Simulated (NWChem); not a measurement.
|  | SMILES | formula | geometry optimised at |
|---|---|---|---|
| A | [Cl][Zn][Cl] | ZnCl2 | PBE0/def2-SVP |
| B | I[Te]Br | TeIBr | PBE0/def2-SVP |
| C | [Cl][Sr][Cl] | SrCl2 | PBE0/def2-SVP |
| D | [F][Sn][F] | SnF2, singlet | PBE0/def2-SVP |

**Question.** Rank by lowest singlet excitation energy, lowest first, as NWChem gives it at CAM-B3LYP/def2-SVPD, TDA; def2 core potentials past Kr.

**Answer.** B (1.99 eV), C (4.91 eV), D (5.25 eV), A (6.03 eV)
